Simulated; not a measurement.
Computed with an electronic-structure code on PBE0-D4/def2-TZVP structures; ΔE is electronic, products minus reactants. CCSD(T)/CBS adds triple-zeta CCSD(T) − MP2 to the extrapolated MP2 energy (def2 sets, frozen cores). This one scheme is used for every species. DFT in def2-TZVPP. B3LYP here is the variant with VWN-RPA as its local correlation; programs differ in this. For Br outer-core shells are correlated without core-valence functions, which leaves a few kJ/mol of doubt a bond. Scalar relativity is left out up to krypton.

Reaction (cleavage of the Si–B bond): `B[Si@@H]1C[C@H]1F` + HBr → `F[C@H]1C[Si@@H]1Br` + BH₃

`B[Si@@H]1C[C@H]1F`:

Z-matrix (Å, degrees):
```
Si
C 1 1.905
C 1 1.924 2 45.4
B 1 1.949 2 118.9 3 -97.6
H 1 1.479 2 111.6 3 99.7
H 2 1.086 1 113.4 3 -109.0
H 2 1.084 1 119.4 3 111.0
F 3 1.365 1 118.5 2 108.6
H 3 1.085 1 118.5 2 -111.1
H 4 1.194 1 123.8 2 -160.0
H 4 1.196 1 117.4 2 21.6
```

HBr:

Z-matrix (Å, degrees):
```
Br
H 1 1.420
```

`F[C@H]1C[Si@@H]1Br`:

```xyz
9

F    -1.991   -0.186   -0.697
C    -0.917    0.314   -0.009
C    -0.006   -0.719    0.673
Si    0.822    0.277   -0.640
Br    2.195    1.926   -0.147
H    -1.216    1.143    0.629
H    -0.201   -1.742    0.357
H     0.144   -0.628    1.743
H     1.170   -0.383   -1.910
```

BH₃:

Z-matrix (Å, degrees):
```
B
H 1 1.193
H 1 1.193 2 120.0
H 1 1.193 2 120.0 3 180.0
```

```tsv
level	ΔE (kcal/mol)
ωB97X-V	-20.8
ωB97M-V	-20.8
B2PLYP	-19.5
B3LYP	-18.0
HF/def2-TZVPP	-27.1
SCS-MP2/def2-TZVPP	-22.4
MP2/def2-QZVPP	-22.6
CCSD/CBS(def2)	-21.6
```

(1) What does CCSD(T)/CBS give? (Estimate.)

Largest T1 diagnostic among the species: 0.017.

Answers

(1) The calculation gave: -20.2 kcal/mol. The listed levels differ from it by -0.6, -0.6, 0.7, 2.2, -6.9, -2.2, -2.4, -1.4 kcal/mol.

In def2-TZVPP, CCSD(T) changes the Hartree–Fock value by +8.2 kcal/mol (the triples alone add +1.4 kcal/mol) and MP2 changes it by +5.3 kcal/mol. From PBE to PBE0 (25 % exact exchange), in def2-TZVPP and without D4, ΔE moves by −3.7 kcal/mol.

CCSD(T)/CBS has its own doubt, a few kJ/mol and more with outer-core shells, so smaller differences from it don't rank the levels.

Wall-clock times of runs on species here (2 to 11 atoms): B97M-V/def2-TZVPP single point (2 runs), 1.1 to 1.4 s each on 2 threads; wB97X-V/def2-TZVPP single point (4 runs), 1.1 to 7.5 s each on 2 to 4 threads; PBE0-D4/def2-TZVP vibrational analysis (2 runs), 3.5 s each on 2 threads; CCSD(T)/def2-QZVPP single point (2 runs), 4.6 to 6.5 s each on 2 threads; PBE0-D4/def2-TZVP relaxation (4 runs), 2 to 36 s each on 2 to 4 threads; CCSD(T)/def2-TZVPP single point (4 runs), 0.85 s to 2.3 min each on 2 to 4 threads. They ran on various AMD EPYC, Arm Neoverse and Intel Xeon processors (where recorded). Some hosts were shared, and the program was a development build.
